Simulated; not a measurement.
Results of a calculation; reference values are marked as such.
The tennessine anion Ts- inside a hard spherical wall (all orbitals vanish at R), configuration held at [Rn] 5f14 6d10 7s2 7p6 and not refilled when levels cross. Code: a radial shooting solver on a logarithmic mesh with Libxc functionals. Model: scalar-relativistic Kohn-Sham, PBE, spin-unpolarised, spherical densities, finite nucleus; Fermi nuclear charge, rms radius 6.13 fm (estimated from 0.836 A^(1/3) + 0.57 fm). Eigenvalues in eV, with the zero of energy where the potential of the charges vanishes at infinity; a dash marks a level that is unbound or too diffuse for the functional's potential to be trusted. A positive occupied level is held by the wall or, in an anion where self-interaction has pushed it up, behind a barrier. The pressure on the wall is -dE/dV.

R (bohr)  E (hartree)  kinetic (hartree)    e(6p)    e(6d)    e(7s)   e(7p)  e(7d, empty)  e(6f, empty)  pressure (GPa)
20        -52888.7630          73095.875  -96.221  -24.331  -17.805  -0.015         2.863         3.359        < 0.0001
15        -52888.7629          73095.875  -96.211  -24.321  -17.795  -0.006         3.891         4.859        0.000442
8         -52888.7467          73095.974  -95.429  -23.549  -17.063   0.622         7.934        11.421           0.549
7         -52888.7208          73096.112  -94.687  -22.821  -16.391   1.226         9.606        13.629            1.96
6         -52888.6472          73096.473  -93.208  -21.381  -15.090   2.479        12.468        16.721            7.86
4         -52887.5843          73101.137  -83.884  -12.604   -7.303  12.252        30.985        30.516             229
3.5       -52886.3869          73106.315  -77.802   -7.068   -2.001  20.093        44.510        38.604             672
2.5       -52875.6137          73150.929  -47.801   21.349   31.546  71.303        121.35        79.114            9740
2         -52850.1625          73246.243   -8.713   64.943   95.930  164.71        242.18        140.29           52800
1.5       -52748.1681          73589.584   95.712   197.30   318.20  453.81        580.00        315.68          421000

Run times: 10 timed runs behind this took 0.18 to 0.2 s of wall time each (median 0.2 s), on one thread (processor not recorded).
